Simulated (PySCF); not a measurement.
Magnetic shielding above rings: a mixed set.

Definitions: NICS(0) = −σiso at the ring centroid; NICS(1) = −σiso and NICS(1)zz = −σzz at ±1 Å along the ring normal z. Level: GIAO PBE0/pcSseg-1 (PySCF, non-relativistic, gas phase) on the GFN2-xTB geometries, one conformer each. Atom numbers follow the mapped SMILES.

Task: Order these rings by mean NICS(1)zz, lowest (most negative) first (ppm).
A. ring C5–C7–C8–C9 in `[CH3:1][C:2](=[O:3])[O:4][C@@:5]1([CH3:6])[CH2:7][CH2:8][C:9]1=[S:10]`
B. ring C2–P3–C4–P5–C6–C7 in `[CH3:1][c:2]1[p:3][cH:4][p:5][cH:6][c:7]1[CH:8]1[CH2:9][CH2:10]1`
C. ring C2–C3–P4–C5–P9–C10 in `[CH3:1][c:2]1[cH:3][p:4][c:5]([CH:6]2[CH2:7][CH2:8]2)[p:9][cH:10]1`
D. ring C2–C4–C5 in `[CH3:1][C:2]1([CH3:3])[CH2:4][C@@H:5]1[C:6](=[O:7])[Cl:8]`
E. ring C5–C6–C7–C8–C9–C10 in `[PH2:1][P:2]1[CH2:3][CH2:4][c:5]2[cH:6][cH:7][cH:8][cH:9][c:10]21`
F. ring C4–C5–C6–C7–C8–Si9 in `[F:1][CH:2]([F:3])[C@@H:4]1[CH2:5][CH:6]=[CH:7][CH2:8][SiH+:9]1` (charge +1)

Result: E (-27.1), B (-24.3), C (-22.6), D (-20.7), F (0.4), A (1.6).

| SMILES | ring | NICS(0) | NICS(1) | NICS(1)zz | HOMA | rms pucker (Å) | ring atoms with four or more neighbours |
| --- | --- | --- | --- | --- | --- | --- | --- |
| PP1CCc2ccccc21 | 6-membered carbocycle; formal bonds all aromatic | -8.1 | -11.1 | -27.1 | 0.99 | 0.00 | 0 |
| Cc1pcpcc1C1CC1 | 6-membered ring with 2 P; formal bonds all aromatic | -6.6 | -10.1 | -24.3 | 0.90 | 0.01 | 0 |
| Cc1cpc(C2CC2)pc1 | 6-membered ring with 2 P; formal bonds all aromatic | -6.4 | -9.6 | -22.6 | 0.87 | 0.00 | 0 |
| CC1(C)C[C@@H]1C(=O)Cl | 3-membered carbocycle; formal bonds all single | -45.0 | -8.1 | -20.7 | – | 0.00 | 3 |
| FC(F)[C@@H]1CC=CC[SiH+]1 | 6-membered ring with Si; formal bonds 1 double, 5 single | 2.9 | 0.0 | 0.4 | – | 0.17 | 3 |
| CC(=O)O[C@@]1(C)CCC1=S | 4-membered carbocycle; formal bonds all single | 10.1 | -0.8 | 1.6 | – | 0.05 | 3 |

NICS(0) gives another order. The isotropic NICS(1) gives another order. HOMA uses Krygowski's 1993 parameters; it is left out where a ring has a four-coordinate atom, a triple bond, no multiple bond or a kind of bond without parameters. NICS(1) and NICS(1)zz are means over the two faces.

Timing: 6 timed runs behind this (PBE0/pcSseg-1 NMR shielding; inputs of 17 to 20 atoms) needed 29 s to 2.5 min of wall time each (median 62 s), on one thread of Arm Neoverse V1 (where recorded). Some hosts were shared with other jobs.
